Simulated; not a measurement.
Reaction (formal exchange of groups at a C–O bond): `C[O][GaH][O]C` + `O/C=C\Cl` → `C/C(Cl)=C\O` + `C[O][GaH][OH]`

Calculated with an electronic-structure code (gas phase, PBE0-D4/def2-TZVP geometries, no zero-point term in ΔE). CBS: MP2 limit from def2 TZ/QZ plus the TZ coupled-cluster correction, frozen cores. Double bonds are as drawn, so ΔE can hold a change between cis and trans. DFT in def2-TZVPP. B3LYP here is the variant with VWN-RPA as its local correlation; programs differ in this. HSE06 is defined as in plane-wave codes. For Ga outer-core shells are correlated without core-valence functions, which leaves a few kJ/mol of doubt a bond. Scalar relativity is left out up to krypton. Each species was taken in one conformer, which may not be the lowest.

```
             level  ΔE (kJ/mol)  difference from CCSD(T)/CBS
       LDA (SPW92)        -59.4                          1.0
            PBE-D4        -55.7                          4.7
         revPBE-D4        -55.7                          4.7
           BLYP-D4        -49.8                         10.6
         r2SCAN-D4        -56.1                          4.3
           PBE0-D4        -57.4                          3.0
          B3LYP-D4        -51.6                          8.8
        r2SCANh-D4        -56.7                          3.7
        r2SCAN0-D4        -57.6                          2.8
          HSE06-D4        -57.3                          3.1
          BHLYP-D4        -51.6                          8.8
      CAM-B3LYP-D4        -52.3                          8.1
           ωB97M-V        -57.0                          3.4
            B2PLYP        -54.6                          5.8
               PBE        -54.6                          5.8
            revPBE        -52.5                          7.9
              BLYP        -47.5                         12.9
            r2SCAN        -55.8                          4.6
              PBE0        -56.5                          3.9
           r2SCANh        -56.5                          3.9
           r2SCAN0        -57.4                          3.0
             HSE06        -56.5                          3.9
             BHLYP        -51.0                          9.4
         CAM-B3LYP        -51.5                          8.9
           LC-ωPBE        -57.4                          3.0
RPA@PBE/def2-TZVPP        -52.0                          8.4
      MP2/def2-SVP        -59.4                          1.0
     CCSD/def2-SVP        -51.1                          9.3
  CCSD(T)/def2-SVP        -51.7                          8.7
     HF/def2-TZVPP        -45.7                         14.7
    MP2/def2-TZVPP        -65.0                         -4.6
SCS-MP2/def2-TZVPP        -59.3                          1.1
   CCSD/def2-TZVPP        -56.8                          3.6
CCSD(T)/def2-TZVPP        -57.8                          2.6
     HF/def2-QZVPP        -45.3                         15.1
    MP2/def2-QZVPP        -66.3                         -5.9
SCS-MP2/def2-QZVPP        -60.8                         -0.4
      HF/CBS(def2)        -45.2                         15.2
     MP2/CBS(def2)        -67.6                         -7.2
    CCSD/CBS(def2)        -59.4                          1.0
       CCSD(T)/CBS        -60.4                            0
```

Largest T1 diagnostic among the species: 0.015.

At CCSD(T), def2-SVP lies +8.7 kJ/mol from the extrapolated value and def2-TZVPP +2.5 kJ/mol. Leaving LDA and LC-ωPBE aside and taking each functional with its dispersion term where it has one, the values, not all of them listed here, spread over 10.5 kJ/mol, from PBE-QIDH to BLYP-D4. LDA lies −4.8 kJ/mol from PBE without D4.

CCSD(T)/CBS has its own doubt, a few kJ/mol and more with outer-core shells, so smaller differences from it don't rank the levels.

Wall times of runs on species here (7 to 12 atoms): revPBE-D4/def2-TZVPP single point (4 runs), 1.8 to 2.5 s each on 2 to 4 threads; PBE0-D4/def2-TZVPP single point (4 runs), 2.3 to 3.8 s each on 2 to 4 threads; B3LYP-D4/def2-TZVPP single point (4 runs), 3.2 to 6 s each on 2 to 4 threads; CCSD(T)/def2-SVP single point (4 runs), 1.9 to 14 s each on 2 to 4 threads; MP2/def2-QZVPP single point (3 runs), 14 to 30 s each on 2 to 4 threads; PBE0-D4/def2-TZVP vibrational analysis (4 runs), 75 s to 3.3 min each on 2 to 4 threads, plus one NVIDIA H100 GPU for one of the runs. They ran on various AMD EPYC, Arm Neoverse and Intel Xeon processors. The hosts and some GPUs were shared, so the times are rough. The program was a development build.
